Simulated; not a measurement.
Results of a calculation; reference values are marked as such.
Species: Po4+. Configuration: [Hg].

Level of theory: scalar-relativistic Kohn-Sham, BLYP, spin-unpolarised, spherical densities, point nucleus (a radial shooting solver on a logarithmic mesh with Libxc functionals).

Energy parts (eV):
total: -603838.43
kinetic: 687780.05
electron-nucleus: -1508296.60
Hartree: 227635.69
exchange-correlation: -10957.57

Orbitals (lengths in bohr, moments of r in powers of bohr; <r^-3> diverges for s and p1/2):
1s: occ. 2; eigenvalue (eV) -93340.38; <r^2> 0.0003351; <r^4> 3.127e-07; <r> 0.01553
2s: occ. 2; eigenvalue (eV) -16879.72; <r^2> 0.005069; <r^4> 0.00004469; <r> 0.06535
2p: occ. 6; eigenvalue (eV) -14400.25; <r^2> 0.004358; <r^4> 0.00003775; <r^-3> 32590; <r> 0.05967
3s: occ. 2; eigenvalue (eV) -4127.444; <r^2> 0.03256; <r^4> 0.001597; <r> 0.1687
3p: occ. 6; eigenvalue (eV) -3421.866; <r^2> 0.03395; <r^4> 0.001804; <r^-3> 7632; <r> 0.1711
3d: occ. 10; eigenvalue (eV) -2725.355; <r^2> 0.02814; <r^4> 0.001385; <r^-3> 911.5; <r> 0.1551
4s: occ. 2; eigenvalue (eV) -990.9649; <r^2> 0.1544; <r^4> 0.03428; <r> 0.3700
4p: occ. 6; eigenvalue (eV) -759.9151; <r^2> 0.1776; <r^4> 0.04634; <r^-3> 1903; <r> 0.3954
4d: occ. 10; eigenvalue (eV) -499.6167; <r^2> 0.1979; <r^4> 0.06128; <r^-3> 202.4; <r> 0.4143
4f: occ. 14; eigenvalue (eV) -213.8563; <r^2> 0.2189; <r^4> 0.09130; <r^-3> 42.14; <r> 0.4289
5s: occ. 2; eigenvalue (eV) -212.4699; <r^2> 0.7314; <r^4> 0.7632; <r> 0.8084
5p: occ. 6; eigenvalue (eV) -146.5894; <r^2> 0.9506; <r^4> 1.324; <r^-3> 377.1; <r> 0.9191
5d: occ. 10; eigenvalue (eV) -73.2158; <r^2> 1.534; <r^4> 3.750; <r^-3> 28.16; <r> 1.157
6s: occ. 2; eigenvalue (eV) -53.8958; <r^2> 3.975; <r^4> 22.50; <r> 1.889

The highest occupied level is 6s at -53.896 eV. The density falls to 0.001 e/bohr^3 at r = 3.29 bohr. For comparison, the ionisation energy in NIST's Atomic Spectra Database is 57 eV (theoretical). In exact Kohn-Sham theory the highest level is minus the ionisation energy, but local and semilocal functionals leave it too shallow, through self-interaction and a potential that decays too fast; potentials with the right tail come closer. Summed over all electrons, <r^2> = 37.46 bohr^2, which gives a Langevin (diamagnetic) susceptibility term of -29.7 x 10^-6 cm^3/mol.

Beside tabulated values, note that scalar-relativistic runs lack spin-orbit coupling.

Run time: the calculation behind this needed 0.15 s (wall time) on one thread (processor not recorded).
